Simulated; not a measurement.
`O[SiH2][SnH2][OH]` + `CCCF` → `[OH][SnH2][F]` + `CCC[SiH2]O`  (formal exchange of groups at the Sn–Si bond)

Calculated with an electronic-structure code (gas phase, PBE0-D4/def2-TZVP geometries, no zero-point term in ΔE). CBS: MP2 limit from def2 TZ/QZ plus the TZ coupled-cluster correction, frozen cores. Elements past krypton have def2 core potentials. For Sn outer-core shells are correlated without core-valence functions, which leaves a few kJ/mol of doubt a bond. Each species was taken in one conformer, which may not be the lowest.

`O[SiH2][SnH2][OH]`:

Cartesian coordinates in Å:
```
O -1.718 1.030 0.975
Si -1.365 -0.125 -0.155
Sn 1.174 -0.234 -0.613
O 2.091 -0.858 1.025
H -1.574 1.946 0.737
H -2.090 0.124 -1.435
H -1.830 -1.407 0.427
H 1.671 -1.387 -1.768
H 1.837 1.303 -1.005
H 1.803 -0.391 1.813
```

`CCCF`:

Z-matrix (Å, degrees):
```
C
C 1 1.519
H 1 1.091 2 110.8
H 1 1.092 2 111.2 3 -120.1
H 1 1.094 2 111.1 3 119.8
C 2 1.507 1 113.2 3 -59.2
H 2 1.095 1 110.4 3 62.7
H 2 1.096 1 110.4 3 -179.7
F 6 1.387 2 110.4 1 62.4
H 6 1.096 2 111.3 1 -56.6
H 6 1.094 2 111.5 1 -178.4
```

`[OH][SnH2][F]`:

```xyz
6

O     0.038   -0.893   -1.225
Sn    0.257    0.259    0.331
F    -1.233    1.472    0.278
H    -0.774   -1.405   -1.220
H     0.052   -0.597    1.786
H     1.659    1.164    0.049
```

`CCC[SiH2]O`:

```xyz
15

C    -0.423    1.718    0.221
C    -1.108    0.367    0.346
C    -0.600   -0.675   -0.651
Si    1.192   -1.179   -0.459
O     1.539   -1.641    1.091
H     0.652    1.651    0.411
H    -0.838    2.440    0.928
H    -0.545    2.128   -0.785
H    -2.187    0.501    0.213
H    -0.982   -0.016    1.365
H    -0.739   -0.315   -1.679
H    -1.198   -1.590   -0.568
H     1.469   -2.368   -1.303
H     2.102   -0.070   -0.871
H     1.668   -0.951    1.742
```

| level | ΔE (eV) |
| --- | --- |
| HF/def2-TZVPP | -1.21 |
| MP2/def2-TZVPP | -1.37 |

Task: What does CCSD(T)/CBS give? (An estimate is asked.)

Result: the program gave: -1.31 eV. The listed levels differ from it by 0.10, -0.06 eV.

Largest T1 diagnostic among the species: 0.014.

The D4 term adds −0.05 eV with B3LYP and −0.03 eV with PBE0; it sums over pairs of atoms, weighted by their polarisabilities, and B3LYP, whose exchange is more repulsive, gets the larger term. In def2-TZVPP, CCSD(T) changes the Hartree–Fock value by −0.05 eV (the triples alone add −0.01 eV) and MP2 changes it by −0.16 eV.

B3LYP here is the variant with VWN-RPA as its local correlation; programs differ in this.

CCSD(T)/CBS has its own doubt, a few kJ/mol and more with outer-core shells, so smaller differences from it don't rank the levels.

Wall times of runs on species here (6 to 15 atoms): PBE0-D4/def2-TZVPP single point (4 runs), 1.6 to 3.5 s each on 2 to 4 threads; PBE0-D4/def2-TZVP relaxation (4 runs), 10 to 45 s each on 2 to 4 threads; PBE0-D4/def2-TZVP vibrational analysis (3 runs), 45 to 81 s each on 2 to 4 threads; CCSD(T)/def2-TZVPP single point (4 runs), 4.6 s to 10 min each on 2 to 4 threads, plus one NVIDIA H100 GPU for one of the runs. They ran on various AMD EPYC, Arm Neoverse and Intel Xeon processors (where recorded). Some hosts and some GPUs were shared with other jobs. The program was a development build.
